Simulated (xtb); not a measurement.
CH6OSe2Si, SMILES [Si]([SeH])(O)(C)[SeH]. All values are semi-empirical tight-binding results from xtb (GFN2-xTB unless named), good for trends rather than for accurate numbers. The structure is a stationary point at GFN2-xTB. Other conformers were not sampled.

Optimised geometry:

Bonded distances (Å): C1–Si2 1.895, C1–H6 1.086, C1–H7 1.085, C1–H8 1.085, Si2–O3 1.614, Si2–Se4 2.320, Si2–Se5 2.320, O3–H9 0.955, Se4–H10 1.435, Se5–H11 1.435. Angles (°): Si2–C1–H6 111.4, Si2–C1–H7 110.0, Si2–C1–H8 110.3, H6–C1–H7 108.3, H6–C1–H8 108.4, H7–C1–H8 108.4, C1–Si2–O3 106.4, C1–Si2–Se4 112.1, C1–Si2–Se5 112.1, O3–Si2–Se4 107.2, O3–Si2–Se5 107.1, Se4–Si2–Se5 111.6, Si2–O3–H9 122.5, Si2–Se4–H10 95.9, Si2–Se5–H11 95.5.
Charge 0, spin multiplicity 1.

**Question.** Estimate the properties. (Estimate from the structure and the level; the computed values follow.)

**Answer.** 
The orbital gap is 3.75 eV. The zero-point energy comes out as 40.5 kcal/mol and the G − E(el) at 298.15 K (modified RRHO) is 16.7 kcal/mol. The static polarisability (D4 model) is 100.7 bohr³. The solvation energy, GFN2-xTB/ALPB(water) comes out as -8.1 kcal/mol. The solvation energy, GFN2-xTB/ALPB(dmf) comes out as -10.9 kcal/mol.

Computed atomic charges and the Wiberg bond orders between heavy atoms:
charges (e) C1 -0.19, Si2 0.60, O3 -0.45, Se4 -0.38, Se5 -0.38, H6 0.05, H7 0.06, H8 0.06, H9 0.33, H10 0.15, H11 0.15. Bond orders C1–Si2 0.86, Si2–O3 1.23, Si2–Se4 0.87, Si2–Se5 0.87.
